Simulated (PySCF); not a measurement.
# From a computed spectrum to the compound

A species of 7 atoms with charge 2 has these harmonic modes (PBE0, small Gaussian bases with core potentials, PySCF 2.14.0):

```csv
cm⁻¹,km/mol,symmetry
96,0.0,a2
181,4.3,b1
328,4.2,a1
342,0.1,b2
384,1.5,a1
429,1.4,b2
478,57.1,b1
554,16.0,b2
615,102.4,a1
763,0.0,a2
879,132.7,b2
898,495.1,a1
967,45.9,a1
2094,91.0,b2
2098,335.5,a1
```

Question: Which species is it, and in which structure?

Answer: [Hf(ox)]2+ (singlet):
```xyz
7

Hf    0.0000    0.0000   -0.8556
O     1.2133    0.0000    0.5229
O    -1.2133    0.0000    0.5229
C     0.7826    0.0000    1.9387
C    -0.7826    0.0000    1.9387
O     1.5039    0.0000    2.8355
O    -1.5039    0.0000    2.8355
```
Ideal gas at 298.15 K and 1 bar: S = 346.5 J/(mol K), Cp = 98.3 J/(mol K), H − H(0 K) = 19.2 kJ/mol (rigid rotor, harmonic modes, spin degeneracy alone). 
 Other answers can fit too; this one was computed.

Cost: the PySCF run behind this (7 atoms in its input) took 71 s on 2 threads of Arm Neoverse V2. The host was shared, so the time is rough.
